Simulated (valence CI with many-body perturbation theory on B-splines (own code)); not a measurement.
**Lr53+: M1 decay**

Computed by valence CI with perturbative core correlation (CI+MBPT): four valence electrons over a frozen Dirac-Fock core [Kr] 4d10, radial functions for each j: 8 s, 8 p, 9 d, 9 f, 6 g, 3 h, 2 i, with the one-electron correlation potential Σ1, the two-electron term Σ2, the three-electron term Σ3, Breit, model QED; selected CI, second order for the rest, scaled by the run's own slope (own B-spline code, finite nucleus).

No measured spectrum was set against this ion. As an estimate, large intervals hold to a few tenths of a per cent, small ones and those within an open d or f shell to about a per cent. Core correlation moves these levels by up to 13000 cm⁻¹, and in measured spectra 5 to 20 % of such shifts remained as error; rates that hang on mixing are uncertain with them. Only levels of the ground parity were solved; by the run's estimate the other parity begins above the list, which can be wrong where configurations are misplaced.

Lines 51 to 100 of 120 in falling wavelength, among levels below 678840 cm⁻¹, chosen from the decays that carry over 1 % of a level's rate. Wavelengths and rates use the calculated energies. Weak lines are less certain than strong ones. Lines between different terms over intervals too small for the method are left out, as are lines whose strength nearly cancels. Branching is blank where the lifetime is uncertain.

Levels are named by their leading jj configuration (3d3/2^4 stands for four electrons in 3d with j = 3/2), which in mixed levels can hold well under half, so a name can repeat and another be missing. Letters in brackets count levels of one name in rising energy.

```tsv
λ vac (Å)	Upper	Lower	Type	A (s⁻¹)	Branch %
533.8	(4f5/2^3 4f7/2) J=5 [a]	(4f5/2^4) J=4	M1	2.32e+05	100.0
532.9	(4f5/2^2 4f7/2^2) J=7 [a]	(4f5/2^3 4f7/2) J=7	M1	8.67e+04	38.2
519.6	(4f5/2^3 4f7/2) J=3 [a]	(4f5/2^4) J=2	M1	8.65e+03	11.3
519.0	(4f5/2^2 4f7/2^2) J=3 [a]	(4f5/2^3 4f7/2) J=2 [b]	M1	1.83e+04	5.6
517.6	(4f5/2^2 4f7/2^2) J=4 [a]	(4f5/2^3 4f7/2) J=3 [b]	M1	4.91e+03	1.1
514.8	(4f5/2^2 4f7/2^2) J=8 [a]	(4f5/2^3 4f7/2) J=8	M1	1.38e+05	68.2
511.3	(4f5/2^2 4f7/2^2) J=7 [a]	(4f5/2^3 4f7/2) J=6 [a]	M1	1.39e+05	61.1
509.9	(4f5/2^3 4f7/2) J=2 [a]	(4f5/2^4) J=2	M1	1.01e+05	99.9
509.8	(4f5/2^2 4f7/2^2) J=4 [b]	(4f5/2^3 4f7/2) J=5 [b]	M1	1.72e+04	8.3
501.3	(4f5/2^2 4f7/2^2) J=8 [a]	(4f5/2^3 4f7/2) J=7	M1	6.44e+04	31.8
495.7	(4f5/2^2 4f7/2^2) J=2 [a]	(4f5/2^3 4f7/2) J=3 [b]	M1	7.23e+04	20.3
492.9	(4f5/2^2 4f7/2^2) J=1 [a]	(4f5/2^3 4f7/2) J=2 [b]	M1	1.15e+05	
492.4	(4f5/2^3 4f7/2) J=3 [b]	(4f5/2^4) J=2	M1	2.25e+05	94.6
490.6	(4f5/2^2 4f7/2^2) J=4 [a]	(4f5/2^3 4f7/2) J=3 [a]	M1	9.80e+04	22.1
487.8	(4f5/2^2 4f7/2^2) J=5 [b]	(4f5/2^3 4f7/2) J=5 [b]	M1	8.53e+04	
487.3	(4f5/2^2 4f7/2^2) J=3 [a]	(4f5/2^3 4f7/2) J=3 [b]	M1	9.34e+03	2.9
485.0	(4f5/2^2 4f7/2^2) J=2 [b]	(4f5/2^3 4f7/2) J=2 [b]	M1	1.77e+05	61.2
484.7	(4f5/2^2 4f7/2^2) J=6 [b]	(4f5/2^3 4f7/2) J=5 [b]	M1	5.99e+04	46.0
481.6	(4f5/2^3 4f7/2) J=5 [c]	(4f5/2^3 4f7/2) J=5 [a]	M1	2.63e+03	13.0
471.3	(4f5/2^2 4f7/2^2) J=3 [a]	(4f5/2^3 4f7/2) J=2 [a]	M1	1.84e+05	56.5
470.9	(4f5/2^2 4f7/2^2) J=2 [a]	(4f5/2^3 4f7/2) J=3 [a]	M1	6.58e+04	18.5
465.7	(4f5/2^2 4f7/2^2) J=4 [c]	(4f5/2^3 4f7/2) J=5 [b]	M1	4.46e+03	1.4
463.8	(4f5/2^3 4f7/2) J=2 [b]	(4f5/2^4) J=2	M1	3.72e+04	99.3
463.3	(4f5/2^2 4f7/2^2) J=3 [a]	(4f5/2^3 4f7/2) J=3 [a]	M1	9.95e+04	30.5
461.2	(4f5/2^2 4f7/2^2) J=6 [a]	(4f5/2^3 4f7/2) J=5 [a]	M1	3.93e+05	91.2
460.1	(4f5/2^2 4f7/2^2) J=5 [a]	(4f5/2^3 4f7/2) J=6 [a]	M1	1.18e+04	3.6
459.4	(4f5/2^3 4f7/2) J=4 [a]	(4f5/2^4) J=4	M1	1.85e+05	99.8
457.2	(4f5/2^2 4f7/2^2) J=2 [b]	(4f5/2^3 4f7/2) J=3 [b]	M1	2.73e+04	9.4
443.1	(4f5/2^2 4f7/2^2) J=2 [b]	(4f5/2^3 4f7/2) J=2 [a]	M1	8.35e+04	28.8
440.8	(4f5/2^2 4f7/2^2) J=2 [a]	(4f5/2^3 4f7/2) J=1 [a]	M1	2.14e+05	60.2
440.1	(4f5/2^2 4f7/2^2) J=2 [c]	(4f5/2^3 4f7/2) J=2 [b]	M1	2.33e+04	7.0
437.7	(4f5/2^2 4f7/2^2) J=9	(4f5/2^3 4f7/2) J=8	M1	1.51e+05	99.8
436.8	(4f5/2^2 4f7/2^2) J=4 [b]	(4f5/2^3 4f7/2) J=3 [b]	M1	7.36e+04	35.4
432.8	(4f5/2^2 4f7/2^2) J=4 [a]	(4f5/2^3 4f7/2) J=4 [a]	M1	2.56e+05	57.7
427.0	(4f5/2^2 4f7/2^2) J=5 [a]	(4f5/2^3 4f7/2) J=4 [a]	M1	2.06e+05	62.6
421.4	(4f5/2^2 4f7/2^2) J=3 [b]	(4f5/2^3 4f7/2) J=2 [b]	M1	3.01e+04	20.5
419.7	(4f5/2^2 4f7/2^2) J=8 [b]	(4f5/2^3 4f7/2) J=7	M1	7.35e+04	97.7
417.4	(4f5/2^2 4f7/2^2) J=4 [b]	(4f5/2^3 4f7/2) J=3 [a]	M1	5.90e+04	28.4
417.1	(4f5/2^2 4f7/2^2) J=2 [c]	(4f5/2^3 4f7/2) J=3 [b]	M1	6.71e+04	20.1
415.7	(4f5/2^2 4f7/2^2) J=1 [a]	(4f5/2^3 4f7/2) J=1 [a]	M1	1.19e+05	
411.5	(4f5/2^2 4f7/2^2) J=3 [a]	(4f5/2^3 4f7/2) J=4 [a]	M1	1.34e+04	4.1
408.4	(4f5/2^3 4f7/2) J=3 [a]	(4f5/2^4) J=4	M1	6.73e+04	88.1
405.3	(4f5/2^2 4f7/2^2) J=2 [c]	(4f5/2^3 4f7/2) J=2 [a]	M1	1.02e+05	30.6
404.0	(4f5/2^2 4f7/2^2) J=4 [c]	(4f5/2^3 4f7/2) J=3 [b]	M1	2.56e+05	78.7
400.3	(4f5/2^2 4f7/2^2) J=3 [b]	(4f5/2^3 4f7/2) J=3 [b]	M1	2.62e+04	17.9
399.4	(4f5/2^2 4f7/2^2) J=2 [c]	(4f5/2^3 4f7/2) J=3 [a]	M1	9.68e+04	28.9
396.7	(4f5/2^2 4f7/2^2) J=6 [b]	(4f5/2^3 4f7/2) J=7	M1	3.24e+03	2.5
391.4	(4f5/2^3 4f7/2) J=3 [b]	(4f5/2^4) J=4	M1	1.28e+04	5.4
389.4	(4f5/2^2 4f7/2^2) J=3 [b]	(4f5/2^3 4f7/2) J=2 [a]	M1	3.26e+04	22.3
387.3	(4f5/2^2 4f7/2^2) J=4 [c]	(4f5/2^3 4f7/2) J=3 [a]	M1	1.38e+04	4.2
```

The run behind this needed 3.7 min on one thread of Intel Xeon at 2.3 GHz. The host was shared, so the time is rough.
